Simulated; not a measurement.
The silicon ion Si4+, 10 electrons, occupied as [He] 2p6 3d2 (not the ground configuration). Calculated with a radial shooting solver on a logarithmic mesh with Libxc functionals: Dirac Kohn-Sham, PBEsol, spin-unpolarised, spherical densities, point nucleus; open shells fill j = l - 1/2 first.

Radial electron density D(r) = 4 pi r^2 rho(r):

| r (bohr) | D(r) (e/bohr) |
|---|---|
| 0.009213 | 1.388 |
| 0.01031 | 1.682 |
| 0.01162 | 2.059 |
| 0.0131 | 2.508 |
| 0.01465 | 3.002 |
| 0.01652 | 3.618 |
| 0.01863 | 4.333 |
| 0.02083 | 5.093 |
| 0.02349 | 6.008 |
| 0.02649 | 7.022 |
| 0.02986 | 8.123 |
| 0.0334 | 9.211 |
| 0.03766 | 10.41 |
| 0.04246 | 11.59 |
| 0.0475 | 12.64 |
| 0.05355 | 13.64 |
| 0.06038 | 14.44 |
| 0.06753 | 14.95 |
| 0.07614 | 15.18 |
| 0.08585 | 15.07 |
| 0.0968 | 14.62 |
| 0.1083 | 13.94 |
| 0.1221 | 13.02 |
| 0.1376 | 12.03 |
| 0.154 | 11.18 |
| 0.1736 | 10.49 |
| 0.1957 | 10.13 |
| 0.2189 | 10.11 |
| 0.2468 | 10.39 |
| 0.2783 | 10.85 |
| 0.3138 | 11.30 |
| 0.3509 | 11.53 |
| 0.3957 | 11.41 |
| 0.4461 | 10.82 |
| 0.499 | 9.839 |
| 0.5626 | 8.427 |
| 0.6344 | 6.817 |
| 0.7096 | 5.321 |
| 0.8 | 3.905 |
| 0.902 | 2.808 |
| 1.017 | 2.065 |
| 1.138 | 1.654 |
| 1.283 | 1.424 |
| 1.446 | 1.301 |
| 1.617 | 1.200 |
| 1.824 | 1.055 |
| 2.056 | 0.8575 |
| 2.3 | 0.6462 |
| 2.593 | 0.4266 |
| 2.924 | 0.2477 |
| 3.297 | 0.1248 |
| 3.687 | 0.05702 |
| 4.157 | 0.02066 |
| 4.687 | 0.006085 |
| 5.243 | 0.001576 |
| 5.911 | 0.0002886 |

D(r) has 2 maxima, at r = 0.0780, 0.359 bohr, and minima at 0.209 bohr, inside which lie 2.31 electrons.

Run time: the run behind this took 0.06 s on one thread (processor not recorded).
